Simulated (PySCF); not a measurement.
## Potential energy of FrCl along the bond

Set-up: PySCF, spin-free X2C with a Gaussian nucleus, basis sets Fr cc-pVTZ-X2C, Cl cc-pVTZ-DK. Energies in eV from Fr + Cl in their ground configurations at the same level. State: ¹Σ⁺ (singlet), closed shell.

All columns are PBE0. A positive dipole means Fr(−)Cl(+).

| R (Å) | E (eV) | μ (D) | Mulliken charge on Fr (basis-dependent) | HOMO (eV) | LUMO (eV) | Mayer bond order | ⟨S²⟩ |
| --- | --- | --- | --- | --- | --- | --- | --- |
| 2.560 | -3.626 | -7.14 | 0.52 | -6.16 | -0.95 | 0.85 | 0.00 |
| 2.679 | -3.981 | -8.03 | 0.57 | -6.22 | -1.03 | 0.79 | 0.00 |
| 2.798 | -4.168 | -8.87 | 0.60 | -6.20 | -1.12 | 0.74 | 0.00 |
| 2.888 | -4.231 | -9.47 | 0.62 | -6.16 | -1.18 | 0.71 | 0.00 |
| 2.977 | -4.246 | -10.05 | 0.64 | -6.03 | -1.24 | 0.68 | 0.00 |
| 3.066 | -4.226 | -10.61 | 0.65 | -5.89 | -1.31 | 0.66 | 0.00 |
| 3.185 | -4.159 | -11.33 | 0.67 | -5.71 | -1.39 | 0.63 | 0.00 |
| 3.334 | -4.036 | -12.21 | 0.68 | -5.50 | -1.50 | 0.60 | 0.00 |
| 3.513 | -3.857 | -13.22 | 0.70 | -5.28 | -1.62 | 0.58 | 0.00 |
| 3.751 | -3.599 | -14.54 | 0.71 | -5.01 | -1.78 | 0.54 | 0.00 |

A fit through these points gives, at Re = 2.966 Å, μ = -9.98 D and dμ/dR = -6.39 D/Å; the reduced mass is 30.23 u.

Question: How strong is the fundamental in the double-harmonic approximation, I = 42.26·(dμ/dR)²/μred km/mol?

Answer: I = 42.26·(-6.39)²/30.23 = 57.1 km/mol at PBE0.

Spin–orbit coupling is left out, which matters for elements this heavy, above all for dissociation energies.
